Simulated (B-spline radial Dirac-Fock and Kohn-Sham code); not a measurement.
# Magnetic form factor of the 5d shell of Pa¹⁸⁺

System: Pa¹⁸⁺, 1s2 2s2 2p6 3s2 3p6 3d10 4s2 4p6 4d10 4f14 5s2 5p6 5d5.

Input file task.json (cfg lists n, l and occupation; rrms is the nuclear radius in fm):

```json
{"items": [{
  "Z": 91,
  "q": 18,
  "cfg": [[1, 0, 2], [2, 0, 2], [2, 1, 6], [3, 0, 2], [3, 1, 6], [3, 2, 10], [4, 0, 2], [4, 1, 6], [4, 2, 10], [4, 3, 14], [5, 0, 2], [5, 1, 6], [5, 2, 5]],
  "A": 231,
  "rrms": 5.6995,
  "do": ["scatter"],
  "s": [0.0, 0.05, 0.1, 0.15, 0.2, 0.25, 0.3, 0.35, 0.4, 0.45, 0.5, 0.6, 0.7, 0.8, 0.9, 1.0, 1.1, 1.2, 1.4, 1.6, 1.8, 2.0, 2.5, 3.0, 3.5, 4.0, 5.0, 6.0],
  "pz": [0, 0.1, 0.13, 0.18, 0.24, 0.32, 0.42, 0.56, 0.75, 1.0, 1.3, 1.8, 2.4, 3.2, 4.2, 5.6, 7.5, 10.0, 13.0, 18.0, 24.0],
  "hv_scatter": [5000, 8047.8, 10000, 17479.3, 20000, 100000, 200000, 1000000]
}]}
```

Command: `python xray_run.py task.json out`

These are calculated numbers from a radial atomic solver; the model is relativistic Hartree-Fock (Dirac-Fock) wave functions, averaged over the configuration. ⟨j_K⟩ is the integral of the 5d radial density with the spherical Bessel function j_K(4πsr), s = sin θ/λ.

```tsv
s (Å⁻¹)	⟨j0⟩	⟨j2⟩	⟨j4⟩
0	1.0000	0.0000	0.0000
0.05	0.9862	0.0055	0.0000
0.1	0.9457	0.0215	0.0002
0.15	0.8813	0.0464	0.0008
0.2	0.7973	0.0778	0.0024
0.25	0.6992	0.1127	0.0055
0.3	0.5928	0.1480	0.0105
0.35	0.4842	0.1807	0.0178
0.4	0.3788	0.2081	0.0274
0.45	0.2812	0.2285	0.0392
0.5	0.1948	0.2405	0.0526
0.6	0.0638	0.2389	0.0818
0.7	-0.0100	0.2082	0.1086
0.8	-0.0362	0.1600	0.1272
0.9	-0.0307	0.1072	0.1341
1	-0.0097	0.0599	0.1291
1.1	0.0145	0.0240	0.1144
1.2	0.0341	0.0013	0.0937
1.4	0.0501	-0.0111	0.0486
1.6	0.0413	0.0003	0.0150
```

Radial moments of the shell: ⟨r²⟩ = 0.7544, ⟨r⁴⟩ = 0.8026, ⟨r⁶⟩ = 1.115 in powers of bohr.
